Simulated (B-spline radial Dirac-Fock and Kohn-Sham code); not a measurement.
X-ray lines that fill the L3 vacancy in Bk³⁺

System: Bk³⁺, 1s2 2s2 2p6 3s2 3p6 3d10 4s2 4p6 4d10 4f14 5s2 5p6 5d10 5f8 6s2 6p6, inside a Watson sphere of charge -3 and radius 2.7 Å (a model of the Madelung potential; inside it an electron's potential energy is raised by 16.0 eV).

Input file task.json (cfg lists n, l and occupation; rrms is the nuclear radius in fm):

```json
{"items": [{
  "Z": 97,
  "q": 3,
  "cfg": [[1, 0, 2], [2, 0, 2], [2, 1, 6], [3, 0, 2], [3, 1, 6], [3, 2, 10], [4, 0, 2], [4, 1, 6], [4, 2, 10], [4, 3, 14], [5, 0, 2], [5, 1, 6], [5, 2, 10], [5, 3, 8], [6, 0, 2], [6, 1, 6]],
  "A": 247,
  "rrms": 5.8153,
  "watson": [-3, 2.7],
  "do": ["binding", "quiet", "decay"],
  "holes": ["K", "L1", "L2", "L3", "M1", "M2", "M3", "M4", "M5", "N1", "N2", "N3", "N4", "N5", "N6", "N7"]
}]}
```

Launch: `python xray_run.py task.json out`

Calculated with a B-spline atomic structure program, using one-electron (LDA, Dirac) transition rates at Dirac-Fock energies.

```
 line  multipole  energy (eV)  width (meV)  share (%)
   Lℓ         E1      12880.3          223       4.88
L3-M2         E2      13286.7         2.95     0.0645
L3-M3         E2      14449.2         2.71     0.0591
  Lα2         E1      15079.1          347       7.57
  Lα1         E1      15304.8         3040       66.4
  Lβ6         E1      17679.3         57.8       1.26
 Lβ15         E1      18474.8         70.8       1.55
  Lβ2         E1      18531.4          654       14.3
L3-N6         E2      18921.7         1.13     0.0246
L3-N7         E2      18936.5         6.17      0.135
  Lβ7         E1      19029.5         15.6      0.340
L3-O4         E1      19300.0         14.7      0.320
  Lβ5         E1      19311.7          135       2.96
L3-P1         E1      19379.0         3.25     0.0710
```

The listed lines hold 99.9 % of the radiative rate. The radiative width is 4.58 eV in the length form and 4.65 eV in the velocity form; the two differ because the transition energies are not eigenvalue differences of the potential that gave the orbitals.
